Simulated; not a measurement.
Calculation: B3LYP-D3(BJ)/def2-SVP // PBE-D3(BJ)/def2-SVP. Isolated molecules, 0 K electronic values unless said otherwise. B3LYP has the VWN-RPA correlation part, as in Gaussian.

Reference species: Ni phthalocyanine (neutral, multiplicity 1).

```yaml
LUMO: -2.98 eV
HOMO: -5.19 eV
dipole_moment: 0.00 D
charge on the central atom (Mulliken): 0.57 e
```

After one change: the LUMO decreases by 0.05 eV; the HOMO goes up by 0.02 eV; the dipole moment is nearly the same; the charge on the central atom (Mulliken) increases by 0.37 e.

Q: Name the change that produced these shifts. The new species is one of these.
A. hexadecafluoro Zn phthalocyanine
B. Pt phthalocyanine
C. Mg phthalocyanine
D. chloroaluminium phthalocyanine

A: C, Mg phthalocyanine
